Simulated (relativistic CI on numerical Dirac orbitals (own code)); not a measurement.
Calculated at this level of theory: Dirac-Coulomb-Breit CI, KLI orbitals optimised for each configuration, QED by a radiative potential, unscaled Slater integrals (own radial code, finite nucleus).

Configurations in the expansion (outside the closed core [Ar] 3d10 4s2): 4p⁶4d¹⁰4f¹⁴, 4p⁶4d¹⁰4f¹³5s, 4p⁶4d¹⁰4f¹²5s², 4p⁶4d¹⁰4f¹³5p, 4p⁶4d¹⁰4f¹²5s5p, 4p⁶4d¹⁰4f¹²5p², 4p⁶4d¹⁰4f¹²5s5d, 4p⁶4d¹⁰4f¹³5d, 4p⁶4d¹⁰4f¹²5p5d, 4p⁶4d⁹4f¹³5s², 4p⁶4d⁹4f¹⁴5s, 4p⁶4d¹⁰4f¹³5f, 4p⁶4d⁹4f¹³5s5p, 4p⁶4d¹⁰4f¹³6s, 4p⁶4d¹⁰4f¹²5d², 4p⁶4d¹⁰4f¹³6p, 4p⁶4d⁹4f¹⁴5p, 4p⁶4d⁹4f¹³5p², 4p⁶4d¹⁰4f¹³5g, 4p⁶4d⁹4f¹³5s5d, 4p⁶4d¹⁰4f¹³6d, 4p⁵4d¹⁰4f¹³5s², 4p⁶4d⁹4f¹³5p5d, 4p⁶4d⁸4f¹⁴5s², 4p⁶4d¹⁰4f¹³6f, 4p⁶4d⁹4f¹⁴5d, 4p⁶4d¹⁰4f¹³7s, 4p⁶4d¹⁰4f¹³7p, 4p⁵4d¹⁰4f¹³5s5p, 4p⁶4d⁸4f¹⁴5s5p, 4p⁶4d⁹4f¹³5d², 4p⁵4d¹⁰4f¹⁴5s, 4p⁶4d⁹4f¹⁴5f, 4p⁵4d¹⁰4f¹³5p², 4p⁶4d⁸4f¹⁴5p², 4p⁵4d¹⁰4f¹³5s5d. Levels of other configurations are missing.

At this charge energies of transitions that change n are usually good to better than 1 %, and those within a shell (Δn = 0) to a few per cent.

Outline of the computed level scheme of Ra XXIX. Lowest level of each configuration: 4p⁶4d¹⁰4f¹⁴ ¹S0 at 0.000 eV; 4p⁶4d¹⁰4f¹³5s ³F°4 at 107.817 eV; 4p⁶4d¹⁰4f¹³5p ³D3 at 168.387 eV; 4p⁶4d¹⁰4f¹²5s² ³H6 at 222.917 eV; 4p⁶4d¹⁰4f¹²5s5p ⁵G°6 at 276.059 eV.

Some strong electric-dipole decays among the lowest 45 levels: 4p⁶4d¹⁰4f¹³5p ³G5 → 4p⁶4d¹⁰4f¹³5s ³F°4 (2.4e+11 s⁻¹); 4p⁶4d¹⁰4f¹³5p ³G4 → 4p⁶4d¹⁰4f¹³5s ¹F°3 (2.4e+11 s⁻¹); 4p⁶4d¹⁰4f¹³5p ³D1 → 4p⁶4d¹⁰4f¹³5s ³F°2 (2.3e+11 s⁻¹); 4p⁶4d¹⁰4f¹³5p ¹D2 → 4p⁶4d¹⁰4f¹³5s ³F°3 (2.3e+11 s⁻¹); 4p⁶4d¹⁰4f¹³5p ³F2 → 4p⁶4d¹⁰4f¹³5s ³F°2 (2.0e+11 s⁻¹); 4p⁶4d¹⁰4f¹³5p ¹F3 → 4p⁶4d¹⁰4f¹³5s ³F°3 (1.9e+11 s⁻¹); 4p⁶4d¹⁰4f¹³5p ³F4 → 4p⁶4d¹⁰4f¹³5s ³F°4 (1.6e+11 s⁻¹); 4p⁶4d¹⁰4f¹³5p ³F3 → 4p⁶4d¹⁰4f¹³5s ¹F°3 (1.5e+11 s⁻¹).

LS names give the leading component of a level, which can be under half, so a name can repeat, a term be missing and a line seem to break the LS rules.

Timing: the run behind this took 11 s of wall time on one thread (processor not recorded).
